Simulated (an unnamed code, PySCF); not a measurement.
This PySCF input computes a r2SCAN/def2-TZVPD energy:

```python
from pyscf import gto, scf, dft

mol = gto.M(
    atom='''
    C    -1.14292731   -0.43366116   -0.38399818
    C     0.31687295   -0.38413993   -0.43013669
    Cl    1.22707064   -1.23002187    0.74279937
    Cl    1.09180191    0.89580546   -1.25535183
    Cl   -1.84664495    0.71338407    0.88397948
    H    -1.57723349   -0.11792118   -1.32719082
    H    -1.49430937   -1.42112242   -0.10225919
    ''',
    basis='def2-tzvpd',
    charge=0,
    spin=1,
    verbose=4,
)

mf = dft.UKS(mol, xc='r2scan').density_fit(auxbasis='def2-universal-jkfit')
mf.grids.level = 4
mf.conv_tol = 1e-9
mf.max_cycle = 100
mf.max_memory = 1500
mf.kernel()
if not mf.converged:
    mf = mf.newton()
    mf.kernel(mf.make_rdm1())
for _ in range(2):
    mo, _, stable, _ = mf.stability(return_status=True)
    if stable:
        break
    mf.kernel(mf.make_rdm1(mo, mf.mo_occ))
mf.analyze()
```

Question: Write an input for the same energy in the unnamed code and say what it gives.

Answer: 
Unnamed-code input:
```yaml
crystal:
  periodic: [false, false, false]
  atoms:
    - {symbol: C, position_ang: [-1.14292731, -0.43366116, -0.38399818]}
    - {symbol: C, position_ang: [0.31687295, -0.38413993, -0.43013669]}
    - {symbol: Cl, position_ang: [1.22707064, -1.23002187, 0.74279937]}
    - {symbol: Cl, position_ang: [1.09180191, 0.89580546, -1.25535183]}
    - {symbol: Cl, position_ang: [-1.84664495, 0.71338407, 0.88397948]}
    - {symbol: H, position_ang: [-1.57723349, -0.11792118, -1.32719082]}
    - {symbol: H, position_ang: [-1.49430937, -1.42112242, -0.10225919]}
basis:
  gaussian:
    orbitals: def2-TZVPD
hamiltonian:
  xc: {name: r2SCAN}
magnetization: {spin_polarized: true, initial_magnetization: 1}
output: {forces: true}
```
It gives -1457.90269 Eh, and PySCF -1457.90272 Eh, a difference of 0.03 mEh, from the treatment of integrals and grids.

It need not be the lowest isomer of its formula.
